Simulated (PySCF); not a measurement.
C₅H₉O₂ (SMILES CC(=[OH+])C=C(C)O), charge +1, singlet, at a GFN2-xTB geometry; PySCF with HF/3-21G.

This input is right and runs as meant.

Here is a job for PySCF.
```python
from pyscf import gto, scf

mol = gto.M(
    atom='''
C    -2.48553592    0.48909195    0.71341583
C    -1.22323691    0.15553164    0.01904527
O    -1.25536073   -0.16408523   -1.24201655
C    -0.00559831    0.17735760    0.69281024
C     1.22217629   -0.12344282    0.11028633
C     2.47256752   -0.07506497    0.89831110
O     1.27456341   -0.44971797   -1.14834985
H    -2.32769863    0.74201702    1.75626026
H    -3.17634971   -0.35487903    0.65755391
H    -2.97374805    1.33074930    0.21759676
H    -2.14528276   -0.15517639   -1.63306037
H    -0.01394516    0.44488625    1.73503409
H     3.14866694    0.67142209    0.47551487
H     2.29381265    0.16938546    1.93981243
H     2.98862140   -1.03573483    0.84440969
H     2.17006599   -0.64308475   -1.47340301
''',
    basis='3-21g',
    charge=1,
    verbose=4,
)

mf = scf.RHF(mol)
mf.kernel()
mf.analyze()
```

It converges to -342.15338 Eh.

Edit:
```diff
 mf = scf.RHF(mol)
+mf.max_cycles = 200
+mf.conv_tol = 1e-2
 mf.kernel()
```

Q: What happens when this is run?

A: mf.max_cycles is no attribute (max_cycle is), and conv_tol is loose. The run ends without an error and gives nearly the same energy, 32.7 µEh from the correct input's -342.15338 Eh.

Edit:
```diff
     atom='''
-C    -2.48553592    0.48909195    0.71341583
-C    -1.22323691    0.15553164    0.01904527
-O    -1.25536073   -0.16408523   -1.24201655
-C    -0.00559831    0.17735760    0.69281024
-C     1.22217629   -0.12344282    0.11028633
-C     2.47256752   -0.07506497    0.89831110
-O     1.27456341   -0.44971797   -1.14834985
-H    -2.32769863    0.74201702    1.75626026
-H    -3.17634971   -0.35487903    0.65755391
-H    -2.97374805    1.33074930    0.21759676
-H    -2.14528276   -0.15517639   -1.63306037
-H    -0.01394516    0.44488625    1.73503409
-H     3.14866694    0.67142209    0.47551487
-H     2.29381265    0.16938546    1.93981243
-H     2.98862140   -1.03573483    0.84440969
-H     2.17006599   -0.64308475   -1.47340301
+C    -4.69698216    0.92424984    1.34816053
+C    -2.31158275    0.29391220    0.03599034
+O    -2.37228797   -0.31007615   -2.34707112
+C    -0.01057927    0.33515729    1.30922161
+C     2.30957846   -0.23327312    0.20841096
+C     4.67247544   -0.14185223    1.69756195
+O     2.40857577   -0.84984380   -2.17006671
+H    -4.39871291    1.40220895    3.31885089
+H    -6.00243103   -0.67062417    1.24259680
+H    -5.61956938    2.51475172    0.41119828
+H    -4.05399688   -0.29324088   -3.08603684
+H    -0.02635253    0.84071317    3.27873925
+H     5.95011817    1.26880386    0.89859287
+H     4.33467769    0.32009213    3.66571423
+H     5.64767594   -1.95725517    1.59570305
+H     4.10083039   -1.21525405   -2.78432816
 ''',
```

Q: What does the program do after this edit?

A: Coordinates in bohr were typed where the program reads ångström. The run ends without an error, but with the wrong result: -339.50337 Eh against -342.15338 Eh for the correct input (2.65 Eh). Signs: nuclear repulsion 163.29 Eh in place of 308.57 Eh.

Edit:
```diff
     charge=1,
+    max_memory=4,
 )
```

Q: Predict the outcome of the edited job.

A: max_memory was typed in GB, but PySCF reads MB. The program accepts it and gives the same energy as the correct input, -342.15338 Eh, so here the slip costs only time: roughly 3 s of CPU in place of 0.7 s (shared cores).

Edit:
```diff
     basis='3-21g',
-    charge=1,
 )
```

Q: Predict the outcome of the edited job.

A: The charge was left out. The program stops before any SCF cycle: `RuntimeError: Electron number 55 and spin 0 are not consistent`.
